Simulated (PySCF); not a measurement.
## Assignment exercise: C5H9N3Si

Molfile (atoms numbered from 1):
```
C5H9N3Si
     RDKit          3D

 18 18  0  0  0  0  0  0  0  0999 V2000
   -2.1983    1.2016    0.4255 C   0  0  0  0  0  0  0  0  0  0  0  0
   -2.2027   -0.2333    0.2398 N   0  0  0  0  0  0  0  0  0  0  0  0
   -1.2294   -1.0509   -0.9245 Si  0  0  0  0  0  4  0  0  0  0  0  0
    0.5439   -0.5130   -0.5289 C   0  0  0  0  0  0  0  0  0  0  0  0
    1.0303   -0.3771    0.7775 C   0  0  0  0  0  0  0  0  0  0  0  0
    2.3449    0.0020    0.9440 C   0  0  0  0  0  0  0  0  0  0  0  0
    3.0847    0.2127   -0.2190 C   0  0  0  0  0  0  0  0  0  0  0  0
    2.5698    0.0711   -1.4239 N   0  0  0  0  0  0  0  0  0  0  0  0
    1.3267   -0.2814   -1.5735 N   0  0  0  0  0  0  0  0  0  0  0  0
   -2.8908    1.7138   -0.2504 H   0  0  0  0  0  0  0  0  0  0  0  0
   -2.4753    1.4467    1.4536 H   0  0  0  0  0  0  0  0  0  0  0  0
   -1.1966    1.5821    0.2351 H   0  0  0  0  0  0  0  0  0  0  0  0
   -3.1174   -0.6178    0.4248 H   0  0  0  0  0  0  0  0  0  0  0  0
   -1.4592   -0.7623   -2.3422 H   0  0  0  0  0  0  0  0  0  0  0  0
   -1.4305   -2.4642   -0.5978 H   0  0  0  0  0  0  0  0  0  0  0  0
    0.3772   -0.5637    1.6171 H   0  0  0  0  0  0  0  0  0  0  0  0
    2.7896    0.1307    1.9206 H   0  0  0  0  0  0  0  0  0  0  0  0
    4.1243    0.5094   -0.1893 H   0  0  0  0  0  0  0  0  0  0  0  0
  1  2  1  0
  2  3  1  0
  3  4  1  0
  4  5  2  0
  5  6  1  0
  6  7  2  0
  7  8  1  0
  8  9  2  0
  9  4  1  0
  1 10  1  0
  1 11  1  0
  1 12  1  0
  2 13  1  0
  3 14  1  0
  3 15  1  0
  5 16  1  0
  6 17  1  0
  7 18  1  0
M  END
```

One averaged value for each set of equivalent atoms, no solvent model, non-relativistic, a single conformation. NMR shieldings at PBE0/pcSseg-1/GIAO; geometry from GFN2-xTB; PySCF 2.14.0 with density-fitted response routines.

Shifts are taken against calculated references (same method and geometry level): TMS for $^{13}$C, $^{1}$H.

Q: Assign these signals to the numbered atoms. $^{13}$C{$^{1}$H} NMR (computed): δ 169.6, 155.0, 136.9, 128.0, 32.0.

A: 
169.6 → C4, substituted aromatic carbon next to a ring nitrogen
155.0 → C7, aromatic CH next to a ring nitrogen: the adjacent pyridine-type nitrogen withdraws density from it
136.9 → C5, aromatic CH: the aromatic region
128.0 → C6, aromatic CH
32.0 → C1, methyl carbon bonded to N: deshielded by the electronegative neighbour

Q: Assign these signals to the numbered atoms. $^{1}$H NMR (600 MHz, computed): δ 9.53 (d, 1H), 8.03 (d, 1H), 7.43 (m, 1H), 5.50 (s, 2H), 2.66 (s, 3H), 0.21 (br s, 1H).

A: 
| δ (ppm) | atoms | environment | reason |
| --- | --- | --- | --- |
| 9.53 | H18 | hydrogen on an aromatic CH next to a ring nitrogen | ring current plus the neighbouring ring nitrogen |
| 8.03 | H16 | hydrogen on an aromatic CH | aromatic region |
| 7.43 | H17 | hydrogen on an aromatic CH | – |
| 5.50 | H14/H15 | hydrogen on a silicon bonded to C, N | – |
| 2.66 | H10/H11/H12 | hydrogen on a methyl carbon bonded to N | its carbon carries N, an electronegative neighbour |
| 0.21 | H13 | hydrogen on a nitrogen bonded to C, Si | exchangeable, gas-phase position |

OH/NH shifts are gas-phase values; hydrogen bonding in solution moves them, usually downfield. Shifts are as computed. Against solution values, carbons near 30 ppm lie about +3 ppm off and those near 130 ppm about +5 ppm. Of 1309 compounds with measured shifts, 239 miss one by over three times the rms of a fit or turn the order of signals round; such compounds aren't used in these exercises. No couplings were computed; multiplicities are counted from neighbouring protons, with m where these are inequivalent, close in shift, in a saturated or five-membered ring or joined by F or P, and br s for small geminal =CH2 splittings.

The PBE0/pcSseg-1 NMR shielding run behind this (18 atoms in its input) took 71 s (wall time) on one thread of Arm Neoverse N1, with a peak memory of 0.92 GiB. The host was shared, so the time is rough.
